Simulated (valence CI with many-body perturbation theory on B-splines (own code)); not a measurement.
**Cm XCI: electric-dipole lines**

Calculated by valence CI with perturbative core correlation (CI+MBPT): four valence electrons over a frozen Dirac-Fock core [He], a basis of 11 s, 11 p, 10 d, 8 f, 5 g, 2 h functions for each j, with the one-electron correlation potential Σ1, the two-electron term Σ2, the three-electron term Σ3, Breit, model QED; selected CI, second order for the rest, scaled by the run's own slope (own B-spline code, finite nucleus).

The last digits are not significant, and no measured levels were compared; by estimate large intervals hold to a few tenths of a per cent, small ones and those within an open d or f shell to about a per cent. Among the levels kept, up to 990 cm⁻¹ of a level comes from second order outside the variational space, and about a tenth of that is noise between levels of different J, which matters for small intervals.

Lines 1 to 50 of 583 in falling wavelength, among levels below 28922 eV, chosen from the strongest by gf and those to the six lowest levels. Wavelengths and rates use the calculated energies. Electric multipoles are in the length gauge, E1 and E2 with the static RPA response of the core. Weak lines are less certain than strong ones. Lines between different terms over intervals too small for the method are left out, as are lines whose strength nearly cancels. The highest levels of a list are the least certain.

Levels are named by their leading jj configuration (3d3/2^4 stands for four electrons in 3d with j = 3/2), which in mixed levels can hold well under half, so a name can repeat and another be missing. Letters in brackets count levels of one name in rising energy.

| λ vac (Å) | Upper | Lower | A (s⁻¹) | S (a.u.) with core polarisation | S without |
| --- | --- | --- | --- | --- | --- |
| 154.0 | (2s 2p1/2^2 4f7/2) J=3 | (2s 2p1/2^2 4d5/2) J=2 | 6.65e+09 | 8.38e-02 | 8.38e-02 |
| 142.1 | (2s 2p1/2^2 4f7/2) J=4 | (2s 2p1/2^2 4d5/2) J=3 | 8.84e+09 | 1.13e-01 | 1.13e-01 |
| 139.0 | (2s^2 2p1/2 4f7/2) J=4 | (2s^2 2p1/2 4d5/2) J=3 | 9.35e+09 | 1.12e-01 | 1.12e-01 |
| 136.7 | (2s^2 2p1/2 4f7/2) J=3 | (2s^2 2p1/2 4d5/2) J=2 | 9.36e+09 | 8.27e-02 | 8.27e-02 |
| 75.48 | (2s^2 2p1/2 4f5/2) J=2 | (2s^2 2p1/2 4d3/2) J=1 | 4.47e+10 | 4.74e-02 | 4.74e-02 |
| 74.00 | (2s 2p1/2^2 4f5/2) J=2 | (2s 2p1/2^2 4d3/2) J=1 | 5.30e+10 | 5.30e-02 | 5.30e-02 |
| 73.81 | (2s 2p1/2^2 4f5/2) J=3 | (2s 2p1/2^2 4d3/2) J=2 | 5.35e+10 | 7.43e-02 | 7.43e-02 |
| 71.31 | (2s^2 2p1/2 4f5/2) J=3 | (2s^2 2p1/2 4d3/2) J=2 | 6.36e+10 | 7.96e-02 | 7.96e-02 |
| 67.15 | (2s 2p1/2^2 4d5/2) J=3 | (2s 2p1/2^2 4p3/2) J=2 | 1.34e+11 | 1.40e-01 | 1.40e-01 |
| 65.85 | (2s^2 2p1/2 4d5/2) J=2 | (2s^2 2p1/2 4p3/2) J=1 | 1.24e+11 | 8.76e-02 | 8.76e-02 |
| 65.72 | (2s^2 2p1/2 4d5/2) J=3 | (2s^2 2p1/2 4p3/2) J=2 | 1.38e+11 | 1.36e-01 | 1.36e-01 |
| 65.41 | (2s 2p1/2^2 4d5/2) J=2 | (2s 2p1/2^2 4p3/2) J=1 | 1.31e+11 | 9.04e-02 | 9.04e-02 |
| 58.20 | (2s 2p1/2 2p3/2 3p1/2) J=2 [b] | (2s 2p1/2 2p3/2 3s) J=3 | 3.06e+10 | 1.49e-02 | 1.49e-02 |
| 35.21 | (2s 2p1/2 2p3/2 3d5/2) J=5 | (2s^2 2p3/2 3d5/2) J=4 | 3.35e+10 | 7.94e-03 | 7.95e-03 |
| 33.66 | (2s 2p1/2 2p3/2^2) J=2 [a] | (2s^2 2p3/2^2) J=2 | 5.26e+09 | 4.95e-04 | 4.96e-04 |
| 30.17 | (2p1/2^2 2p3/2 3d5/2) J=2 | (2p1/2^2 2p3/2 3p3/2) J=2 | 1.00e+11 | 6.78e-03 | 6.78e-03 |
| 29.96 | (2s 2p1/2 2p3/2^2) J=3 | (2s^2 2p3/2^2) J=2 | 2.55e+10 | 2.37e-03 | 2.38e-03 |
| 29.89 | (2p1/2^2 2p3/2 3d5/2) J=1 | (2p1/2^2 2p3/2 3p3/2) J=0 | 1.90e+11 | 7.53e-03 | 7.53e-03 |
| 29.42 | (2p1/2^2 2p3/2 3d5/2) J=4 | (2s 2p1/2 2p3/2 3d5/2) J=3 [d] | 5.15e+10 | 5.83e-03 | 5.83e-03 |
| 29.36 | (2s^2 2p3/2 3d5/2) J=2 | (2s^2 2p3/2 3p3/2) J=2 | 9.94e+10 | 6.21e-03 | 6.21e-03 |
| 29.20 | (2s 2p1/2^2 3d5/2) J=3 | (2s^2 2p1/2 3d5/2) J=2 | 2.99e+11 | 2.57e-02 | 2.57e-02 |
| 29.09 | (2p1/2^2 2p3/2 3d5/2) J=3 | (2p1/2^2 2p3/2 3p3/2) J=2 | 2.89e+11 | 2.46e-02 | 2.46e-02 |
| 28.91 | (2p1/2^2 2p3/2 3d5/2) J=4 | (2p1/2^2 2p3/2 3p3/2) J=3 | 2.93e+11 | 3.15e-02 | 3.15e-02 |
| 28.72 | (2s 2p1/2 2p3/2 3d5/2) J=3 [c] | (2s 2p1/2 2p3/2 3p3/2) J=2 [c] | 1.25e+11 | 1.02e-02 | 1.02e-02 |
| 28.57 | (2s 2p1/2 2p3/2 3d5/2) J=2 [c] | (2s 2p1/2 2p3/2 3p3/2) J=1 [c] | 1.84e+11 | 1.06e-02 | 1.06e-02 |
| 28.54 | (2s 2p1/2 2p3/2 3d5/2) J=2 [d] | (2s 2p1/2 2p3/2 3p3/2) J=1 [d] | 2.85e+11 | 1.64e-02 | 1.64e-02 |
| 28.52 | (2s 2p1/2 2p3/2 3p3/2) J=3 [c] | (2s^2 2p3/2 3p3/2) J=2 | 9.96e+10 | 7.99e-03 | 7.99e-03 |
| 28.47 | (2s 2p1/2 2p3/2 3d5/2) J=4 [c] | (2s^2 2p3/2 3d5/2) J=3 | 2.17e+11 | 2.22e-02 | 2.22e-02 |
| 28.30 | (2s 2p1/2 2p3/2 3d5/2) J=3 [b] | (2s 2p1/2 2p3/2 3p3/2) J=3 [b] | 1.69e+11 | 1.32e-02 | 1.32e-02 |
| 28.09 | (2s 2p1/2 2p3/2 3d5/2) J=4 [b] | (2s 2p1/2 2p3/2 3p3/2) J=3 [b] | 3.07e+11 | 3.02e-02 | 3.02e-02 |
| 28.07 | (2s 2p1/2 2p3/2 3d5/2) J=3 [d] | (2s 2p1/2 2p3/2 3p3/2) J=2 [d] | 2.94e+11 | 2.24e-02 | 2.24e-02 |
| 28.00 | (2s 2p1/2 2p3/2 3d5/2) J=4 [a] | (2s 2p1/2 2p3/2 3p3/2) J=3 [a] | 4.20e+11 | 4.09e-02 | 4.09e-02 |
| 27.87 | (2s 2p1/2 2p3/2 3d5/2) J=2 [b] | (2s 2p1/2 2p3/2 3p3/2) J=1 [b] | 1.23e+11 | 6.58e-03 | 6.58e-03 |
| 27.83 | (2s 2p1/2 2p3/2 3d5/2) J=3 [a] | (2s 2p1/2 2p3/2 3p3/2) J=2 [a] | 3.03e+11 | 2.26e-02 | 2.26e-02 |
| 27.79 | (2s 2p1/2 2p3/2 3d5/2) J=5 | (2s 2p1/2 2p3/2 3p3/2) J=4 | 3.92e+11 | 4.56e-02 | 4.56e-02 |
| 27.68 | (2s 2p1/2 2p3/2 3d5/2) J=1 [a] | (2s 2p1/2 2p3/2 3p3/2) J=0 [a] | 1.85e+11 | 5.81e-03 | 5.81e-03 |
| 27.55 | (2s 2p1/2 2p3/2 3d5/2) J=1 [c] | (2s 2p1/2 2p3/2 3p3/2) J=0 [b] | 2.17e+11 | 6.71e-03 | 6.71e-03 |
| 27.52 | (2s^2 2p1/2 3d5/2) J=3 | (2s^2 2p1/2 3p3/2) J=2 | 4.42e+11 | 3.18e-02 | 3.18e-02 |
| 27.47 | (2s 2p1/2^2 3d5/2) J=2 | (2s 2p1/2^2 3p3/2) J=1 | 4.15e+11 | 2.12e-02 | 2.12e-02 |
| 27.37 | (2s^2 2p3/2 3d5/2) J=3 | (2s^2 2p3/2 3p3/2) J=2 | 2.76e+11 | 1.96e-02 | 1.96e-02 |
| 27.34 | (2s^2 2p3/2 3d5/2) J=4 | (2s^2 2p3/2 3p3/2) J=3 | 4.78e+11 | 4.34e-02 | 4.34e-02 |
| 27.32 | (2s 2p1/2 2p3/2 3d5/2) J=4 [c] | (2s 2p1/2 2p3/2 3p3/2) J=3 [c] | 1.99e+11 | 1.81e-02 | 1.81e-02 |
| 27.30 | (2s 2p1/2 2p3/2 3d5/2) J=3 [b] | (2s 2p1/2 2p3/2 3p3/2) J=2 [b] | 1.99e+11 | 1.40e-02 | 1.40e-02 |
| 27.24 | (2s 2p1/2^2 3d5/2) J=3 | (2s 2p1/2^2 3p3/2) J=2 | 1.26e+11 | 8.81e-03 | 8.81e-03 |
| 27.23 | (2p1/2^2 2p3/2 3d5/2) J=2 | (2p1/2^2 2p3/2 3p3/2) J=1 | 2.64e+11 | 1.31e-02 | 1.31e-02 |
| 27.03 | (2p1/2^2 2p3/2 3d5/2) J=4 | (2s 2p1/2 2p3/2 3d5/2) J=3 [c] | 8.16e+10 | 7.16e-03 | 7.15e-03 |
| 27.00 | (2s 2p1/2 2p3/2 3d5/2) J=3 [d] | (2s^2 2p3/2 3d5/2) J=3 | 7.82e+10 | 5.32e-03 | 5.32e-03 |
| 26.94 | (2s 2p1/2^2 2p3/2) J=2 | (2s^2 2p1/2 2p3/2) J=2 | 3.04e+10 | 1.47e-03 | 1.47e-03 |
| 26.87 | (2p1/2^2 2p3/2 3p3/2) J=3 | (2s 2p1/2 2p3/2 3p3/2) J=2 [c] | 2.94e+11 | 1.97e-02 | 1.97e-02 |
| 26.84 | (2s^2 2p1/2 3d5/2) J=2 | (2s^2 2p1/2 3p3/2) J=1 | 3.63e+11 | 1.73e-02 | 1.73e-02 |

Run time: the run behind this needed 2.2 min (wall time) on one thread of Intel Xeon Platinum 8259CL (Skylake/Cascade Lake). The host was shared with other jobs, which can slow a run.
